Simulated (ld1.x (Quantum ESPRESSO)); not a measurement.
# Ta: ultrasoft pseudisation with PBE, scalar-relativistic reference atom.

ld1.x (Quantum ESPRESSO) 7.5 was run on this input:

```
&input
   title='Ta', zed=73., rel=1, dft='PBE', iswitch=3,
   config='[Xe] 4f14 5d4 6s1 6p0',
   nld=3, rlderiv=4.70, eminld=-2.0, emaxld=5.0, deld=0.02
 /
 &inputp
   pseudotype=3, tm=.true., lloc=-2, rcloc=4.35,
   nlcc=.false.,
   file_pseudopw='Ta.UPF', file_wfcaegen='ae.wfc', file_wfcncgen='nc.wfc', file_beta='beta', file_chi='chi', file_wfcusgen='us.wfc'
 /
6
6S  1  0   1.00   0.00  2.25  2.75  0.0
6S  1  0   0.00   2.50  2.25  2.75  0.0
6P  2  1   0.00   0.00  3.55  4.35  0.0
6P  2  1   0.00   3.50  3.55  4.35  0.0
5D  3  2   4.00   0.00  2.65  2.95  0.0
5D  3  2   0.00   1.60  2.65  2.95  0.0
 &test
   configts(1)='5d4 6s1 6p0'
 /
```

Command:

```bash
ld1.x < Ta.in > Ta.out
```

Output (shortened: banner, matrices, multipoles, cross overlaps and the repeated all-electron block are left out):

```
[... start of the log left out ...]

      Wfc   6S  rcut= 2.247  Using Troullier-Martins method
      Wfc-us  6S rcutus= 2.744  Estimated cut-off energy=     5.84 Ry

      Wfc   6S  rcut= 2.247  Using Troullier-Martins method
      Wfc-us  6S rcutus= 2.744  Estimated cut-off energy=    11.46 Ry

      Wfc   6P  rcut= 3.524  Using Troullier-Martins method
      Wfc-us  6P rcutus= 4.304  Estimated cut-off energy=     4.08 Ry

      Wfc   6P  rcut= 3.524  Using Troullier-Martins method
      Wfc-us  6P rcutus= 4.304  Estimated cut-off energy=     6.29 Ry

      Wfc   5D  rcut= 2.677  Using Troullier-Martins method
      Wfc-us  5D rcutus= 2.958  Estimated cut-off energy=    13.24 Ry

      Wfc   5D  rcut= 2.677  Using Troullier-Martins method
      Wfc-us  5D rcutus= 2.958  Estimated cut-off energy=    11.67 Ry

       Warning: n=3, l=2 expected 0 nodes, found 1
       Setting wfc to zero for this iteration
       (This warning will only be printed once per wavefunction)

       Zero norm: self consistency problem; state:  1 (l=  2, j=0.0)

     ------------------- End of pseudopotential generation -------------------

     Computing logarithmic derivative in   4.72709
       Zero norm: self consistency problem; state:  1 (l=  2, j=0.0)

 %%%%%%%%%%%%%%%%%%%%%%%%%%%%%%%%%%%%%%%%%%%%%%%%%%%%%%%%%%%%%%%%%%%%%%%%%%%%%%
     Error in routine chargeps (1):
     negative rho
 %%%%%%%%%%%%%%%%%%%%%%%%%%%%%%%%%%%%%%%%%%%%%%%%%%%%%%%%%%%%%%%%%%%%%%%%%%%%%%

     stopping ...
```

The run stopped because the pseudo-density turned negative during the self-consistent test, most likely because a state had been found with a wrong node count and its wave set to zero before.

The run took about 0.45 s on one core of a shared server CPU.
